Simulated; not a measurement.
`N#C[O][InH][F]` and `N#COC=O` differ in one atom or group.

PBE0-D4/def2-TZVP geometries, multiplicity 1. Each molecule was computed in one conformer, which needn't be the lowest.

Elements past krypton have def2 core potentials.

| property | `N#C[O][InH][F]` |
| --- | --- |
| HOMO energy (B3LYP/def2-TZVPP) / eV | -7.82 |
| size of the dipole moment (PBE/def2-TZVPP) / D | 7.33 |
| LUMO energy (B3LYP/def2-TZVPP) / eV | -2.95 |
| HOMO–LUMO gap (PBE/def2-TZVPP) / eV | 3.21 |
| HOMO–LUMO gap (B3LYP/def2-TZVPP) / eV | 4.86 |
| LUMO energy (PBE/def2-TZVPP) / eV | -3.49 |

**Question.** What does the change do to each property? (Best estimate.)

**Answer.** The program gave:
```csv
property,`N#COC=O`,shift
HOMO energy (B3LYP/def2-TZVPP) / eV,-9.27,-1.45
size of the dipole moment (PBE/def2-TZVPP) / D,4.18,-3.15
LUMO energy (B3LYP/def2-TZVPP) / eV,-2.03,0.92
HOMO–LUMO gap (PBE/def2-TZVPP) / eV,5.26,2.05
HOMO–LUMO gap (B3LYP/def2-TZVPP) / eV,7.24,2.38
LUMO energy (PBE/def2-TZVPP) / eV,-2.87,0.62
```

With PBE0 the HOMO falls by 1.47 eV and the LUMO rises by 0.85 eV, so the gap widens by about 2.32 eV. PBE moves the HOMO by -1.42 eV and ωB97M-V by -1.46 eV. Dipoles are sizes alone; their direction can turn.

B3LYP here is the variant with VWN-RPA as its local correlation; programs differ in this.

Positive LUMOs are unbound, so they and the gaps depend on the basis.

Wall-clock times of runs on species here (6 atoms): PBE0-D4/def2-TZVPP single point (2 runs), 1.9 to 3.5 s each; B97M-V/def2-TZVPP single point (2 runs), 6 to 11 s each; PBE0-D4/def2-TZVP relaxation (2 runs), 23 to 42 s each; PBE0-D4/def2-TZVP vibrational analysis (2 runs), 63 s to 2.2 min each. They ran on 2 threads of Arm Neoverse V1. The hosts were shared, so the times are rough. The program was a development build.
